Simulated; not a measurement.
## Molecular dynamics of F3GeHO

Input:

```yaml
crystal:
  periodic: [false, false, false]
  atoms:
    - { symbol: Ge, position_ang: [-0.015232, -0.019759, 0.027042] }
    - { symbol: O, position_ang: [-0.027088, -0.074079, 1.733318] }
    - { symbol: H, position_ang: [-0.84768, -0.186168, 2.191233] }
    - { symbol: F, position_ang: [1.575479, 0.013597, -0.515647] }
    - { symbol: F, position_ang: [-0.806588, 1.341945, -0.580098] }
    - { symbol: F, position_ang: [-0.786791, -1.356936, -0.65695] }
basis:
  gaussian: { orbitals: def2-SVP }
hamiltonian:
  xc: hf
md:
  timestep: 0.5
  n_steps: 250
  ensemble: nvt_nose_hoover
  temperature: 400.0
  initial_velocities: maxwell_boltzmann
  seed: 395184
```

Run as:

```bash
$ dft run input.yaml --threads 2 --pin off --max-ram 3072MiB --backend cpu --events-out ev --progress --plain --runs-dir out
```

It starts from a relaxed structure.

Output, in part (one step line in 9, the closing report, with atoms numbered from 0):

```
md step     0: t =     0.00 fs  T =   400.0 K  F+E_penalty+E_count = -66632.53532518 eV  E_kin = 0.206816 eV  conserved = -66632.32850918 eV  (33 SCF iters)
md step     9: t =     4.50 fs  T =   323.2 K  F+E_penalty+E_count = -66632.49555100 eV  E_kin = 0.167130 eV  conserved = -66632.32844241 eV  (33 SCF iters)
md step    18: t =     9.00 fs  T =   212.2 K  F+E_penalty+E_count = -66632.43780233 eV  E_kin = 0.109740 eV  conserved = -66632.32821135 eV  (33 SCF iters)
md step    27: t =    13.50 fs  T =   222.5 K  F+E_penalty+E_count = -66632.44267922 eV  E_kin = 0.115017 eV  conserved = -66632.32811576 eV  (33 SCF iters)
md step    36: t =    18.00 fs  T =   281.3 K  F+E_penalty+E_count = -66632.47252491 eV  E_kin = 0.145435 eV  conserved = -66632.32816154 eV  (34 SCF iters)
md step    45: t =    22.50 fs  T =   229.5 K  F+E_penalty+E_count = -66632.44496932 eV  E_kin = 0.118650 eV  conserved = -66632.32821150 eV  (33 SCF iters)
md step    54: t =    27.00 fs  T =    93.7 K  F+E_penalty+E_count = -66632.37413044 eV  E_kin = 0.048422 eV  conserved = -66632.32820660 eV  (34 SCF iters)
md step    63: t =    31.50 fs  T =   110.2 K  F+E_penalty+E_count = -66632.38238589 eV  E_kin = 0.056956 eV  conserved = -66632.32838800 eV  (33 SCF iters)
md step    72: t =    36.00 fs  T =   197.9 K  F+E_penalty+E_count = -66632.42678616 eV  E_kin = 0.102333 eV  conserved = -66632.32849493 eV  (33 SCF iters)
md step    81: t =    40.50 fs  T =   150.7 K  F+E_penalty+E_count = -66632.40068183 eV  E_kin = 0.077920 eV  conserved = -66632.32834359 eV  (33 SCF iters)
md step    90: t =    45.00 fs  T =    59.1 K  F+E_penalty+E_count = -66632.35214519 eV  E_kin = 0.030538 eV  conserved = -66632.32815351 eV  (34 SCF iters)
md step    99: t =    49.50 fs  T =    89.2 K  F+E_penalty+E_count = -66632.36681578 eV  E_kin = 0.046096 eV  conserved = -66632.32805855 eV  (33 SCF iters)
md step   108: t =    54.00 fs  T =   213.8 K  F+E_penalty+E_count = -66632.42915427 eV  E_kin = 0.110533 eV  conserved = -66632.32814401 eV  (33 SCF iters)
md step   117: t =    58.50 fs  T =   222.7 K  F+E_penalty+E_count = -66632.43032454 eV  E_kin = 0.115128 eV  conserved = -66632.32822739 eV  (33 SCF iters)
md step   126: t =    63.00 fs  T =   157.9 K  F+E_penalty+E_count = -66632.39386262 eV  E_kin = 0.081655 eV  conserved = -66632.32825827 eV  (33 SCF iters)
md step   135: t =    67.50 fs  T =   232.4 K  F+E_penalty+E_count = -66632.42937342 eV  E_kin = 0.120169 eV  conserved = -66632.32834911 eV  (33 SCF iters)
md step   144: t =    72.00 fs  T =   373.1 K  F+E_penalty+E_count = -66632.49646863 eV  E_kin = 0.192909 eV  conserved = -66632.32846467 eV  (33 SCF iters)
md step   153: t =    76.50 fs  T =   368.9 K  F+E_penalty+E_count = -66632.48682277 eV  E_kin = 0.190711 eV  conserved = -66632.32835778 eV  (33 SCF iters)
md step   162: t =    81.00 fs  T =   276.5 K  F+E_penalty+E_count = -66632.43236293 eV  E_kin = 0.142974 eV  conserved = -66632.32805416 eV  (34 SCF iters)
md step   171: t =    85.50 fs  T =   292.4 K  F+E_penalty+E_count = -66632.43466744 eV  E_kin = 0.151189 eV  conserved = -66632.32795303 eV  (33 SCF iters)
md step   180: t =    90.00 fs  T =   398.5 K  F+E_penalty+E_count = -66632.48208550 eV  E_kin = 0.206065 eV  conserved = -66632.32810744 eV  (34 SCF iters)
md step   189: t =    94.50 fs  T =   403.2 K  F+E_penalty+E_count = -66632.47553516 eV  E_kin = 0.208477 eV  conserved = -66632.32829476 eV  (33 SCF iters)
md step   198: t =    99.00 fs  T =   252.4 K  F+E_penalty+E_count = -66632.39040280 eV  E_kin = 0.130478 eV  conserved = -66632.32826913 eV  (34 SCF iters)
md step   207: t =   103.50 fs  T =   215.6 K  F+E_penalty+E_count = -66632.36675140 eV  E_kin = 0.111452 eV  conserved = -66632.32836724 eV  (33 SCF iters)
md step   216: t =   108.00 fs  T =   303.8 K  F+E_penalty+E_count = -66632.40660128 eV  E_kin = 0.157071 eV  conserved = -66632.32841829 eV  (33 SCF iters)
md step   225: t =   112.50 fs  T =   269.2 K  F+E_penalty+E_count = -66632.38123409 eV  E_kin = 0.139183 eV  conserved = -66632.32817152 eV  (33 SCF iters)
md step   234: t =   117.00 fs  T =   143.2 K  F+E_penalty+E_count = -66632.31067636 eV  E_kin = 0.074023 eV  conserved = -66632.32790268 eV  (34 SCF iters)
md step   243: t =   121.50 fs  T =   114.1 K  F+E_penalty+E_count = -66632.29251033 eV  E_kin = 0.058984 eV  conserved = -66632.32785355 eV  (33 SCF iters)
md step   250: t =   125.00 fs  T =   235.7 K  F+E_penalty+E_count = -66632.35182272 eV  E_kin = 0.121859 eV  conserved = -66632.32790906 eV  (53 SCF iters)
Total energy: -66632.35182272 eV, -2448.6937644547 hartree
Atom 0 at    -0.029484    -0.012395     0.019958 Å, force    -0.057003    -0.566587     1.585821 eV/Å
Atom 1 at    -0.176687     0.061184     1.747397 Å, force    -0.235607     0.799104    -1.697956 eV/Å
Atom 2 at     0.053879    -0.576827     2.380965 Å, force     0.389722    -0.945146     0.435307 eV/Å
Atom 3 at     1.525260    -0.110544    -0.589733 Å, force     0.753927     0.458676     0.030154 eV/Å
Atom 4 at    -0.784618     1.400479    -0.451489 Å, force    -0.194800     0.207032    -0.491829 eV/Å
Atom 5 at    -0.625909    -1.412663    -0.706315 Å, force    -0.656238     0.046922     0.138503 eV/Å
Dipole moment:     0.040361    -0.222845     0.457276 e Å
```

The run went to its last step. The conserved energy stayed within 0.12 meV per atom of its start (net change 0.1 meV per atom), so the integration is sound. The mean temperature of the second half is 32 % below the set value. A run of 0.12 ps of so small a system gives no equilibrium averages.

The same pairs are bonded in the first frame and the last. Pairs count as bonded within 1.25 times the sum of covalent radii (0.12 Å more for H–H).

Last frame:

```xyz
6
Properties=species:S:1:pos:R:3
Ge -0.029 -0.012 0.020
O -0.177 0.061 1.747
H 0.054 -0.577 2.381
F 1.525 -0.111 -0.590
F -0.785 1.401 -0.452
F -0.626 -1.413 -0.706
```

Run time: 2.7 min on 2 threads of Intel(R) Xeon(R) 6975P-C (Granite Rapids), with other jobs on the host, peak memory 0.21 GiB.
